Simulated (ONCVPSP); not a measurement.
## francium ONCV: all-electron and pseudo phase curves

```
Element                 : francium
Generator               : ONCVPSP 4.0.1
Type                    : optimised norm-conserving Vanderbilt (ONCV)
Functional              : PBE
Relativity              : scalar-relativistic
Frozen core             : [Xe] 4f14 5d10
Valence charge          : 9
Reference configuration : 6s2 6p6 7s1
Partial waves           : 6s+7s: rc 2.90 bohr, ncon 4, nbas 8, qcut 4.5 1/bohr, 2 projectors; 6p: rc 3.65 bohr, ncon 5, nbas 10, qcut 3.2 1/bohr, 2 projectors, debl 3.3 Ha; d scattering state at 0.2 Ha: rc 3.25 bohr, ncon 4, nbas 7, qcut 3.1 1/bohr, 2 projectors, debl 3.2 Ha
Local potential         : polynomial inside 2.20 bohr (lpopt 5, dvloc0 3 Ha)
Core correction         : none
```

In the d channel the program set the typed energies aside and used 0.050, 3.250 Ha.

The phase is arctan(r·R′/R) of the radial function R(r), unwrapped; energies in Ha, scanned from -3 to 5 Ha. A pole is an energy at which the radial function vanishes at the test radius. The pseudo phase is shifted by a multiple of π to meet the all-electron one at the reference energy, and phase errors are pseudo minus all-electron; the curves can meet again beyond the range given. Levels narrower than the energy grid can be missing from the lists of poles. n/a: not evaluated, since a narrow level or a reset projector energy made the automatic matching unsafe.

**Question.** For each channel, where are the poles, and over which energies does the pseudopotential scatter like the atom?

**Answer.**

```tsv
channel	radius (bohr)	reference energy (Ha)	poles, all-electron	poles, pseudo	unbroken range about the reference energy with phases within 0.05 rad	phase error 1 Ha above the reference energy (rad)
s	2.95	-0.08	-0.93, 2.12	-0.93, 2.05, 4.58	below 2.9	-0.003
p	3.70	-0.45	-0.36, 1.44, 4.24	-0.36, 1.36, 3.92	below 0.1	-0.099
d	3.31	0.05	0.66, 3.26	0.65, 3.26	n/a	n/a
```

Phases in the p channel:

| E (Ha) | all-electron | pseudo |
| --- | --- | --- |
| -2.98 | 1.441 | 1.441 |
| -2.54 | 1.427 | 1.428 |
| -2.10 | 1.409 | 1.409 |
| -1.66 | 1.380 | 1.380 |
| -1.22 | 1.327 | 1.327 |
| -0.78 | 1.154 | 1.152 |
| -0.34 | -1.611 | -1.613 |
| 0.10 | -2.107 | -2.157 |
| 0.54 | -4.155 | -4.259 |
| 0.98 | -4.588 | -4.615 |
| 1.42 | -4.708 | -4.726 |
| 1.86 | -4.801 | -4.819 |
| 2.30 | -5.005 | -5.035 |
| 2.74 | -7.170 | -7.176 |
| 3.18 | -7.697 | -7.703 |
| 3.62 | -7.790 | -7.806 |
| 4.06 | -7.838 | -7.877 |
| 4.50 | -7.877 | -8.037 |
| 4.94 | -7.922 | -10.718 |

The ONCVPSP run behind this took 4.1 s of wall time on one thread (processor not recorded).
